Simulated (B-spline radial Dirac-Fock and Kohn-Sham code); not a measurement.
## Run log: Sg⁴⁺

ΔSCF core binding energies without Breit or QED terms, calculated with a radial finite-basis atomic code.

Input (task.json):

```json
{"items": [{"Z": 106, "q": 4, "cfg": [[1, 0, 2], [2, 0, 2], [2, 1, 6], [3, 0, 2], [3, 1, 6], [3, 2, 10], [4, 0, 2], [4, 1, 6], [4, 2, 10], [4, 3, 14], [5, 0, 2], [5, 1, 6], [5, 2, 10], [5, 3, 14], [6, 0, 2], [6, 1, 6], [6, 2, 2]], "A": 269, "rrms": 5.9666, "do": "settings", "holes": ["K", "L3", "M5"],
  "settings": [{"rel": "dirac", "method": "wc,pbe", "nuc": "fermi", "radius_factor": 2.0, "rmax": 45.0, "h": 0.3, "order": 8, "points": 10, "c_factor": 1.0, "maxit": 60, "damp": 0.2, "ndamp": 3, "tol": 1e-08}]}]}
```

Command: `python xray2_run.py task.json out`

Ground-state iterations:

```
iter   energy (Ha)        error
   1   -40622.98522589  5.65e+00
   2   -40628.49391016  4.18e-01
   3   -40629.31724524  2.18e-01
   4   -40629.44661943  2.00e-01
   5   -40628.74729163  2.75e-01
   6   -40630.01156190  5.34e-03
   7   -40630.01185872  2.61e-03
   8   -40630.01196644  7.40e-05
   9   -40630.01196649  1.68e-06
  10   -40630.01196649  1.05e-07
```

The ground state converged in 10 iterations, with total energy -40630.01197 Ha, virial ratio 1.75216 and highest orbital energy -39.29 eV. ΔSCF binding energies: K (1s) 165032.7 eV, L3 (2p3/2) 24000.1 eV, M5 (3d5/2) 5317.1 eV.
